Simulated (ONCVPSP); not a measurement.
Ra (Z = 88) ONCV: all-electron and pseudo phase curves

radium (Ra), optimised norm-conserving Vanderbilt (ONCV), made with ONCVPSP 4.0.1 (PBEsol, scalar-relativistic). Core [Xe] 4f14 5d10, reference 6s2 6p6 6d1 7s1. Waves: 6s+7s: rc 3.20 bohr, ncon 5, nbas 10, qcut 4 1/bohr, 2 projectors; 6p: rc 2.50 bohr, ncon 3, nbas 8, qcut 5 1/bohr, 2 projectors, debl 1.9 Ha; 6d: rc 4.00 bohr, ncon 4, nbas 9, qcut 2.2 1/bohr, 3 projectors, debl 1.2 Ha; f scattering state at 0.12 Ha: rc 3.70 bohr, ncon 3, nbas 6, qcut 3.4 1/bohr, 2 projectors, debl 3.4 Ha. Local part: polynomial inside 1.85 bohr (lpopt 5, dvloc0 0 Ha). Core correction: none.

The phase is arctan(r·R′/R) of the radial function R(r), unwrapped; energies in Ha, scanned from -3 to 5 Ha. A pole is an energy at which the radial function vanishes at the test radius. The pseudo phase is shifted by a multiple of π to meet the all-electron one at the reference energy, and phase errors are pseudo minus all-electron; the curves can meet again beyond the range given. Levels narrower than the energy grid can be missing from the lists of poles. Where the grid stepped over a known ghost or core level, its pole and its step of π were put in at the level’s energy.

```tsv
channel	radius (bohr)	reference energy (Ha)	poles, all-electron	poles, pseudo	unbroken range about the reference energy with phases within 0.05 rad	phase error 1 Ha above the reference energy (rad)
s	3.25	-0.12	-1.23, 1.25, 4.83	-1.23, 0.80, 1.33, 4.68	below 0.8	-3.070
p	2.54	-0.59	0.01, 4.59	0.01, 3.79	below 3.7	-0.000
d	4.05	-0.04	-2.52, 0.20, 1.73, 4.11	0.19, 0.63, 1.74, 4.45	-2.5 to 0.3	-3.131
f	3.75	0.12	0.24, 1.42, 3.53	0.28, 3.53, 3.73	0.1 to 0.2	+1.946
```

Note: no bound ghost flagged; GHOST(+) flagged for d at 17.4 eV, s at 22.5 eV, f at 99.0 eV, p at 112.1 eV.

Phases in the f channel:

```tsv
E (Ha)	all-electron	pseudo
-2.98	1.452	1.453
-2.76	1.447	1.448
-2.54	1.441	1.443
-2.32	1.435	1.437
-2.10	1.428	1.430
-1.88	1.419	1.422
-1.66	1.409	1.413
-1.44	1.396	1.401
-1.22	1.380	1.387
-1.00	1.360	1.369
-0.78	1.331	1.345
-0.56	1.287	1.309
-0.34	1.210	1.245
-0.12	1.011	1.078
0.10	-0.604	-0.596
0.32	-1.774	-1.619
0.54	-2.615	-1.796
0.76	-4.173	-1.959
0.98	-4.511	-2.254
1.20	-4.636	-3.006
1.42	-4.713	-3.917
1.64	-4.783	-4.286
1.86	-4.878	-4.442
2.08	-5.109	-4.525
2.30	-6.565	-4.577
2.52	-7.526	-4.614
2.74	-7.693	-4.641
2.96	-7.763	-4.663
3.18	-7.806	-4.682
3.40	-7.837	-4.700
3.62	-7.865	-4.802
3.84	-7.894	-7.864
4.06	-7.929	-7.880
4.28	-7.980	-7.895
4.50	-8.085	-7.913
4.72	-8.493	-7.934
4.94	-10.360	-7.962
```

Cost: the ONCVPSP run behind this took 6.8 s (wall time) on one thread (processor not recorded).
